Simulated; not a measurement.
CH₆OSiSn, SMILES `[SnH3][SiH]1CO1`. Total charge 0; spin multiplicity 1. Sn: def2 effective core potential.

| atom | x (Å) | y (Å) | z (Å) |
| --- | --- | --- | --- |
| Sn1 | 0.903 | 1.520 | -0.733 |
| Si2 | -0.336 | -0.093 | 0.811 |
| C3 | -0.697 | -1.802 | 0.320 |
| O4 | -1.731 | -0.778 | 0.189 |
| H5 | 0.085 | 3.014 | -0.835 |
| H6 | 2.478 | 1.809 | -0.142 |
| H7 | 1.008 | 0.831 | -2.287 |
| H8 | -0.404 | 0.268 | 2.251 |
| H9 | -0.938 | -2.561 | 1.062 |
| H10 | -0.368 | -2.208 | -0.635 |

(1) What are the harmonic wavenumbers in cm⁻¹ at PBE0-D4/def2-TZVP (finite differences of forces, unscaled)? (Best estimate.)

(2) Is this a minimum?

(3) Give the ideal-gas thermochemistry at 298.15 K and 1 bar (rigid rotor, harmonic oscillator; point group C1, symmetry number 1).

(4) And at 400, 500, 600, 800 and 1000 K?

Results:

(1) Computed: 62, 119, 151, 292, 390, 403, 582, 656, 699, 722, 730, 742, 755, 834, 1033, 1120, 1124, 1466, 1941, 1945, 1954, 2212, 3093, 3177.

(2) Yes, all 24 modes are real.

(3) Zero-point energy 156.7 kJ/mol; H(298) − E = 177.6 kJ/mol; entropy 356.4 J/(mol·K), of which translation 173.7, rotation 114.9, vibration 67.7; G(298) − E = 71.4 kJ/mol. Modes under 100 cm⁻¹ are hindered rotations or soft bends, so the harmonic entropy is rough.

(4) 
```json
{"T (K)": "400", "H − E (kJ/mol)": "189.7", "S (J/mol/K)": "391.2", "G − E (kJ/mol)": "33.3"}
{"T (K)": "500", "H − E (kJ/mol)": "203.5", "S (J/mol/K)": "421.9", "G − E (kJ/mol)": "-7.4"}
{"T (K)": "600", "H − E (kJ/mol)": "218.7", "S (J/mol/K)": "449.6", "G − E (kJ/mol)": "-51.0"}
{"T (K)": "800", "H − E (kJ/mol)": "252.4", "S (J/mol/K)": "498.0", "G − E (kJ/mol)": "-145.9"}
{"T (K)": "1000", "H − E (kJ/mol)": "289.3", "S (J/mol/K)": "539.1", "G − E (kJ/mol)": "-249.7"}
```

Wall times of runs on this molecule (10 atoms): PBE0-D4/def2-TZVP relaxation, 35 s; PBE0-D4/def2-TZVP vibrational analysis, 97 s. They ran on 4 threads of Intel Xeon Platinum 8488C. The hosts were shared with other jobs. The program was a development build.
